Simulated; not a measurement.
Dispersion coefficients C6 (hartree bohr^6) between ground-configuration atoms and ions, from the Casimir-Polder integral (3/pi) of alpha_A(iw) alpha_B(iw). Method: non-relativistic Kohn-Sham, LB94 model potential, spin-polarised, spherical densities, point nucleus; open shells are filled with parallel spins first (spin-orbit coupling, left out, can overturn this in heavy ions); computed with a radial shooting solver on a logarithmic mesh with Libxc functionals. Response by self-consistent Sternheimer equations with the Hartree and adiabatic LDA kernel. For heavy and open-shell atoms this level of theory can miss by tens of per cent.

\begin{tabular}{lrrrrrrrrr}
C6 & V & Li+ & In & Si2+ & Nb+ & Rh2+ & Mn & Ag & Zn2+ \\ \hline
V & 689.8 &  &  &  &  &  &  &  &  \\
Li+ & 4.112 & 0.08167 &  &  &  &  &  &  &  \\
In & 586.2 & 4.143 & 509.8 &  &  &  &  &  &  \\
Si2+ & 146.3 & 1.183 & 131.0 & 35.09 &  &  &  &  &  \\
Nb+ & 284.7 & 2.615 & 257.0 & 68.89 & 138.0 &  &  &  &  \\
Rh2+ & 119.4 & 1.599 & 114.1 & 32.07 & 66.84 & 36.41 &  &  &  \\
Mn & 575.4 & 3.633 & 493.0 & 124.4 & 242.6 & 103.7 & 481.4 &  &  \\
Ag & 428.5 & 3.348 & 376.1 & 97.42 & 193.3 & 88.64 & 361.4 & 279.6 &  \\
Zn2+ & 45.78 & 0.7169 & 44.57 & 12.61 & 26.81 & 15.27 & 40.01 & 35.11 & 6.599 \\
\end{tabular}

Static polarisabilities (bohr^3): V ([Ar] 3d3 4s2) 71.72, Li+ ([He]) 0.1985, In ([Kr] 4d10 5s2 5p1) 53.69, Si2+ ([Ne] 3s2) 10.75, Nb+ ([Kr] 4d4) 21.66, Rh2+ ([Kr] 4d7) 6.865, Mn ([Ar] 3d5 4s2) 56.77, Ag ([Kr] 4d10 5s1) 38.76, Zn2+ ([Ar] 3d10) 2.484. The combination rule 2 Ca Cb / ((alpha_b/alpha_a) Ca + (alpha_a/alpha_b) Cb) gives 42.46 for Zn2+-V, against 45.78 from the integral.

Time and hardware: 9 timed runs behind this needed 0.09 to 1.2 s of wall time each (median 0.59 s), on one thread (processor not recorded).
